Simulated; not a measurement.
Correlation energies from several functionals, in hartree. Species: Ba2+ [Xe]; B3+ [He]; Am [Rn] 5f7 7s2; Yb [Xe] 4f14 6s2. Calculated with a radial shooting solver on a logarithmic mesh with Libxc functionals: non-relativistic Kohn-Sham, exchange-only LDA, spin-polarised, spherical densities, point nucleus. Every spin shell is full or empty, so the densities are truly spherical. Functionals are evaluated on that one density, not self-consistently.

functional     Ba2+        B3+       Am       Yb
PW92        -5.2957   -0.16211  -10.013  -7.1067
PBE         -2.9739  -0.046367  -5.9678  -4.1235
PBEsol      -3.3601  -0.059412  -6.6621  -4.6322
P86         -3.3732  -0.052535  -6.6984  -4.6498
AM05        -4.9423   -0.14128  -9.4674  -6.6734
OP (B88)    -2.7191  -0.069092  -5.0620  -3.6456
revTPSS     -3.0093  -0.049749  -6.0141  -4.1643
r2SCAN      -2.9848  -0.042284  -6.0520  -4.2147

Cost: 4 timed runs behind this took 0.07 to 0.37 s of wall time each, on one thread (processor not recorded).
